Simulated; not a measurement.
Values are calculated unless marked as measured or tabulated.
Question: Ionisation of neutral plutonium, [Rn] 5f6 7s2, to Pu+, [Rn] 5f6 7s1, under several functionals. Scalar-relativistic Kohn-Sham, spin-polarised, spherical densities, point nucleus; open shells are filled with parallel spins first (spin-orbit coupling, left out, can overturn this in heavy ions); a radial shooting solver on a logarithmic mesh with Libxc functionals. Known Delta-SCF values: BLYP 5.892 eV; RPBE 5.721 eV; HCTH/407 6.276 eV. What does PBEsol give, and what is its highest occupied eigenvalue?

Answer: 5.774 eV by Delta-SCF; the 5f eigenvalue is -2.948 eV. NIST: 6.026 eV (measured).

Run times: 10 timed runs behind this took 0.51 to 0.63 s of wall time each (median 0.53 s), on one thread (processor not recorded).
